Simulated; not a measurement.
A set of 12 reactions (isomerisation), with CCSD(T)/CBS values in kJ/mol:

```json
{"reaction": "`CC(C)=C(C)C` → `C/C=C(/C)CC`", "ΔE": "-10.6"}
{"reaction": "`C[NH][GaH][SH]` → `[CH3][Ga]([NH2])[SH]`", "ΔE": "-80.8"}
{"reaction": "`C[NH][GaH][CH3]` → `C[N](C)[GaH2]`", "ΔE": "62.4"}
{"reaction": "`O[SiH](Cl)[SiH2]F` → `O[SiH](F)[SiH2]Cl`", "ΔE": "-15.3"}
{"reaction": "`C=CC(=O)OCC` → `C/C=C/C(=O)OC`", "ΔE": "-3.4"}
{"reaction": "`CO[Si](O)(F)F` → `OC(F)O[SiH2]F`", "ΔE": "352.3"}
{"reaction": "`N[SiH2]OBF` → `NB(O)[SiH2]F`", "ΔE": "84.6"}
{"reaction": "`[SiH3]S[SiH]1CO1` → `OC1([SiH3])[SiH2]S1`", "ΔE": "135.1"}
{"reaction": "`C/C(F)=C(/C)F` → `CC/C(F)=C\\F`", "ΔE": "26.1"}
{"reaction": "`B/C=C(\\F)[SiH3]` → `C[C@H]1B[Si@@H]1F`", "ΔE": "-117.1"}
{"reaction": "`C=CCCC=C` → `C1C[C@@H]2C[C@@H]2C1`", "ΔE": "-54.4"}
{"reaction": "`BC1C[SiH2]1` → `B/C=C/[SiH3]`", "ΔE": "10.5"}
```

Calculated with an electronic-structure code (gas phase, PBE0-D4/def2-TZVP geometries, no zero-point term in ΔE). CCSD(T)/CBS is the MP2 limit (def2-TZVPP, def2-QZVPP) plus CCSD(T) − MP2 in def2-TZVPP, frozen cores. Double bonds are as drawn, so ΔE can hold a change between cis and trans. Functionals use def2-TZVPP. B3LYP here is the variant with VWN-RPA as its local correlation; programs differ in this. For Ga outer-core shells are correlated without core-valence functions, which leaves a few kJ/mol of doubt a bond. Scalar relativity is left out up to krypton. Each species was taken in one conformer, which may not be the lowest.

Task: Give the mean, mean absolute and largest difference (level minus CCSD(T)/CBS, kJ/mol) for: PBE-D4, r2SCAN-D4, ωB97X-V, r2SCAN, PBE0, B3LYP, MP2/def2-TZVPP, SCS-MP2/def2-TZVPP, CCSD/def2-TZVPP, HF/def2-QZVPP, SCS-MP2/def2-QZVPP, HF/CBS(def2), MP2/CBS(def2), CCSD/CBS(def2). (An estimate is asked.)

Result: the program gave:
```
             level  mean  mean absolute  largest
            PBE-D4  -5.7           12.3    -36.7
         r2SCAN-D4  -1.1            6.3     17.0
           ωB97X-V  -2.0            8.5    -26.9
            r2SCAN  -1.0            6.2     16.8
              PBE0  -4.2            9.5    -27.4
             B3LYP   1.3            8.8     25.2
    MP2/def2-TZVPP  -1.0            5.5    -24.1
SCS-MP2/def2-TZVPP   0.4            4.4      9.4
   CCSD/def2-TZVPP   0.4            4.3     13.2
     HF/def2-QZVPP   7.0           20.5     71.3
SCS-MP2/def2-QZVPP   1.0            3.8      8.2
      HF/CBS(def2)   7.0           20.6     71.2
     MP2/CBS(def2)  -0.3            7.0    -22.2
    CCSD/CBS(def2)   1.0            2.6      8.2
```

The largest T1 diagnostic in the set is 0.015, for `C[N](C)[GaH2]` (customary mark 0.02).

CCSD(T)/CBS is a level of theory with its own doubt, and the functionals carry their triple-zeta basis error, so these figures describe this set and don't rank the functionals.

Wall times of runs on species here (9 to 18 atoms): PBE-D4/def2-TZVPP single point (24 runs), 1.8 to 9.5 s each on 2 to 4 threads, plus one NVIDIA H100 GPU for 6 of the runs; r2SCAN-D4/def2-TZVPP single point (24 runs), 2.9 to 12 s each on 2 to 4 threads, plus one NVIDIA H100 GPU for 6 of the runs; PBE0-D4/def2-TZVP relaxation (24 runs), 8 s to 2.7 min each on 2 to 4 threads, plus one NVIDIA H100 GPU for 7 of the runs; PBE0-D4/def2-TZVP vibrational analysis (14 runs), 50 s to 4.3 min each on 2 to 4 threads, plus one NVIDIA H100 GPU for 4 of the runs. They ran on various AMD EPYC, Arm Neoverse and Intel Xeon processors (where recorded). Some hosts and some GPUs were shared, so the times are rough. The program was a development build.
